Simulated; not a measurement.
Reaction: SiHCl2F (dichloro(fluoro)silane, SMILES F[SiH](Cl)Cl) → SiHCl2 (SMILES Cl[SiH]Cl, doublet) + F (doublet) (the F-Si bond breaks)
Each species at its own B3LYP-D3(BJ)/def2-TZVP minimum.

Wanted: bond dissociation energy (enthalpy at 298 K, B3LYP-D3(BJ) rigid-rotor harmonic-oscillator terms), in kcal/mol. Radicals and triplets start from unrestricted determinants; spin-orbit coupling is neglected. CBS(X,Y): correlation extrapolated as X^-3, Hartree-Fock from the larger set (Q,5: extrapolated as (X+1)exp(-9√X)). A bracket is a step between two methods taken in the basis named. The functionals are non-relativistic, so their misses hold any scalar relativity. Double hybrids freeze cores in their MP2 part. '+ core + X2C': CCSD(T) terms for core correlation (cc-pwCVTZ, 1s frozen past Ne) and scalar relativity (cc-pVTZ-DK).

CCSD(T)/CBS(cc-pV(Q+d)Z,cc-pV(5+d)Z) + [CCSDT(Q) - CCSD(T)]/cc-pV(D+d)Z + core + X2C gives 157.6 kcal/mol.

Question: How far off this value is PBE/def2-TZVPD, in which direction, and which of these levels come nearer: r2SCAN/def2-TZVPD, PBE0/def2-TZVPD, wB97M-V/def2-TZVPD, B2PLYP/def2-TZVPD, CCSD(T)/CBS(cc-pV(Q+d)Z,cc-pV(5+d)Z) + core + X2C?

Answer: PBE gives 151.0 kcal/mol, 6.6 kcal/mol below it. Differences of the others: r2SCAN/def2-TZVPD -7.0; PBE0/def2-TZVPD -9.6; wB97M-V/def2-TZVPD -2.5; B2PLYP/def2-TZVPD -5.3; CCSD(T)/CBS(cc-pV(Q+d)Z,cc-pV(5+d)Z) + core + X2C -0.1 kcal/mol. Nearer than PBE: wB97M-V/def2-TZVPD, B2PLYP/def2-TZVPD, CCSD(T)/CBS(cc-pV(Q+d)Z,cc-pV(5+d)Z) + core + X2C.
